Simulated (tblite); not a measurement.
Species: C5H7F2NOSi.
Geometry (GFN2-xTB, Å), atoms numbered from 1 in this order:
```xyz
17
C5H7F2NOSi angstrom
N      0.1118    2.8246   -0.5135
C     -0.1255    1.7293   -0.2936
C     -0.4010    0.3324   -0.0327
C     -1.9140    0.1125   -0.1371
F     -2.5759    0.8132    0.8129
F     -2.2234   -1.1884    0.0741
C      0.1130   -0.0286    1.3826
O      1.4799   -0.3057    1.3260
Si     2.0685   -0.7095   -0.1446
C      0.3840   -0.5246   -1.0360
H     -2.3210    0.4023   -1.1184
H     -0.0503    0.7948    2.0845
H     -0.4220   -0.9134    1.7456
H      3.0356    0.2952   -0.5597
H      2.5303   -2.0895   -0.1330
H      0.4182   -0.0461   -2.0123
H     -0.1151   -1.4863   -1.1558
```

Calculated harmonic vibrations of the isolated species, GFN2-xTB (tblite), most abundant isotopes, no scaling. This tight-binding method is rough: wavenumbers can miss measured ones by several per cent, in bad cases by 10 to 20. Modes of hydrogen on silicon can be 10 to 20 % off. One conformer, not necessarily the lowest.

Harmonic wavenumbers (cm⁻¹): 64.1, 71.8, 108.9, 125.5, 179.6, 182.3, 255.2, 327.9, 406.2, 434.6, 467.5, 481.3, 541.9, 569.3, 576.4, 649.9, 686.9, 748.9, 754.4, 782.3, 787.7, 823.6, 939.5, 1023.3, 1037.1, 1046.4, 1109.7, 1120.7, 1128.2, 1178.2, 1230.0, 1256.3, 1268.1, 1294.1, 1325.3, 1470.4, 1477.1, 2335.6, 2349.4, 2410.5, 2899.1, 2928.2, 2961.0, 2996.2, 3022.9.

A = 1704, B = 940.0, C = 771.5 MHz; mass 163.026 u (most abundant isotopes); point group C1, symmetry number 1.

Q: Zero-point energy?

A: Half the sum of the wavenumbers: 24917 cm⁻¹ = 71.24 kcal/mol.

Q: Give the ideal-gas entropy at 298.15 K and 1 bar in the rigid-rotor, harmonic-oscillator model (classical rotation).

A: Translation 41.20, rotation 29.94, vibration 29.71: S = 100.9 cal/(mol K).

Q: And Cp and H(298.15 K) − H(0)?

A: Cp = 40.34 cal/(mol K), of which vibrations give 32.39 (their classical limit is 45 R = 89.4); H(298.15 K) − H(0) = 7.17 kcal/mol without the zero-point energy, 4.80 from vibrations.

Q: What must be added to the electronic energy to get the Gibbs energy at 298.15 K and 1 bar?

A: ZPE + [H(298.15 K) − H(0)] − T·S = 71.24 + 7.17 − 30.07 = 48.34 kcal/mol.

Q: Blend soft modes into free rotors: weight 1/[1 + (100 cm⁻¹/ν̃)⁴] for the oscillator and the rest for a rotor with moment μB/(μ + B), μ = h/(8π²ν), B = 10⁻⁴⁴ kg m². What vibrational entropy results?

A: 27.79 cal/(mol K) in place of 29.71, which changes −T·S at 298.15 K by +0.57 kcal/mol.

Q: Which modes carry the vibrational entropy at 298.15 K?

A: 64.1 cm⁻¹: 4.33; 71.8 cm⁻¹: 4.10; 108.9 cm⁻¹: 3.29; 125.5 cm⁻¹: 3.01; 179.6 cm⁻¹: 2.33; 182.3 cm⁻¹: 2.30 cal/(mol K); the other 39 give 10.34 together.

Hindered rotation and anharmonicity are outside this model. Other conformers, if any are populated, would add a mixing term that is left out. The structure is chiral; the term R ln 2 for an equal mix with its mirror image is left out.

Time and hardware: the GFN2-xTB harmonic vibrations run behind this (17 atoms in its input) took 0.72 s of wall time on one thread of Arm Neoverse V1. The host was shared with other jobs, which can slow a run.
